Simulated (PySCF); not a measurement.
C5H9NO2.
Numbering: `[CH2:1]=[C:2]([O:3][CH2:4][CH3:5])[C:6]([NH2:7])=[O:8]` (hydrogens: H9, H10 on C1; H11, H12 on C4; H13, H14, H15 on C5; H16, H17 on N7)

Geometry (GFN2-xTB, Å), atoms numbered from 1 in this order:
```xyz
17
C5H9NO2 angstrom
C      0.9288    1.8663    0.2738
C      0.9190    0.5456    0.1128
O     -0.1677   -0.2628   -0.0422
C     -1.4459    0.3463   -0.0346
C     -2.4877   -0.7456   -0.2205
C      2.2187   -0.2087    0.0892
N      2.0782   -1.5403   -0.0786
O      3.2942    0.3372    0.2110
H      1.8802    2.3531    0.3825
H      0.0479    2.4802    0.3026
H     -1.6005    0.8669    0.9201
H     -1.5087    1.0810   -0.8486
H     -2.3267   -1.2587   -1.1653
H     -2.4171   -1.4710    0.5860
H     -3.4825   -0.3095   -0.2187
H      1.1644   -1.9466   -0.1738
H      2.8983   -2.1214   -0.1058
```

Theory: PySCF, TDDFT B3LYP/def2-SVPD, vertical, gas phase, core orbitals frozen in the response.

Transition dipole moments from the ground state, in atomic units and in the frame of the coordinates above (overall signs are arbitrary), for the states with f of 0.002 or more among the lowest 7:

| state | E (eV) | μx | μy | μz |
| --- | --- | --- | --- | --- |
| S2 | 5.581 | 0.237 | -0.799 | -0.085 |
| S3 | 6.162 | 0.168 | 0.923 | 0.120 |
| S4 | 6.249 | -0.017 | -0.040 | 0.324 |
| S5 | 6.712 | 0.009 | 0.023 | -0.186 |
| S6 | 6.788 | 0.026 | -0.407 | -0.048 |
| S7 | 7.037 | -0.017 | -0.040 | 0.332 |

(1) Work out the oscillator strengths.

(2) The point group is Cs. Which irreducible representation does each state belong to?

(3) Which bond between heavy atoms lies closest to the direction of the S3 transition dipole?

(4) What angle do the transition dipoles of S4 and S6 make?

(5) How is the summed strength of these states shared among x, y and z?

(6) What peak molar absorption coefficient would the strongest computed level give as a lone Gaussian band 0.3 eV wide at half height?

## Answers

(1) f = (2/3) ΔE |μ|² with ΔE in hartree (27.2114 eV).

```json
{"state": "S2", "|μ|² (au)": "0.702", "|μ| (D)": "2.13", "f": "0.096"}
{"state": "S3", "|μ|² (au)": "0.895", "|μ| (D)": "2.40", "f": "0.135"}
{"state": "S4", "|μ|² (au)": "0.107", "|μ| (D)": "0.83", "f": "0.016"}
{"state": "S5", "|μ|² (au)": "0.035", "|μ| (D)": "0.48", "f": "0.006"}
{"state": "S6", "|μ|² (au)": "0.169", "|μ| (D)": "1.04", "f": "0.028"}
{"state": "S7", "|μ|² (au)": "0.112", "|μ| (D)": "0.85", "f": "0.019"}
```

(2) The ground state is totally symmetric, so the direction of μ fixes the label. Polarised normal to the mirror plane, so A″: S4, S5 and S7. Polarised in the mirror plane, so A′: S2, S3 and S6.

(3) C6–N7, at 4° from it; next C1–C2 at 10°.

(4) |cos θ| = |μa·μb| / (|μa| |μb|) = 0.00, so θ ≈ 90° (taken between 0 and 90°, since the signs are arbitrary).

(5) (2/3) Σ ΔE μα² gives 0.012 for x, 0.244 for y and 0.044 for z, 0.301 in all.

(6) ε(max) = 2.175×10⁸ f / FWHM, with the width in cm⁻¹. S3: 2.175×10⁸ × 0.1351 / 2420 ≈ 12000 L mol⁻¹ cm⁻¹.

One conformer stands for the species.

Run time: the TDDFT B3LYP/def2-SVPD run behind this (17 atoms in its input) needed 50 s on one thread of Arm Neoverse V2, with a peak memory of 0.94 GiB. The host was shared with other jobs, which can slow a run.
